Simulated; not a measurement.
Pulling on the B1–H2 bond in BH5O (SMILES B.O) (multiplicity 1 held, fragments rigid). Energies count from the point at 1.199 Å.
Geometry at that point (charge 0, multiplicity 1):
```csv
atom,x (Å),y (Å),z (Å)
B,0.8751,0.0707,0.3783
H,1.2551,-1.0667,0.3823
H,1.3918,0.7923,-0.4363
H,0.6617,0.5639,1.4504
O,-0.7315,-0.1139,-0.2325
H,-0.6894,-0.4888,-1.1221
H,-1.1429,0.7573,-0.3059
```

Unrestricted levels (U-) break spin symmetry where that is lower. Active spaces are followed from a long bond inwards. Curves can end on different states.

Frozen-core correlation.

Codes used: unnamed code (Gaussian basis) for Hartree–Fock, density functionals and correlated methods.

Task: Estimate the energy at R = 3.838 Å that U-SCS-MP2/cc-pVDZ returns for this input.

Result: 4.57 eV

Doubts at one or more of the structures used: a spin-contaminated determinant (U-SCS-MP2/cc-pVDZ).

The program is a quantum-chemistry and plane-wave code.
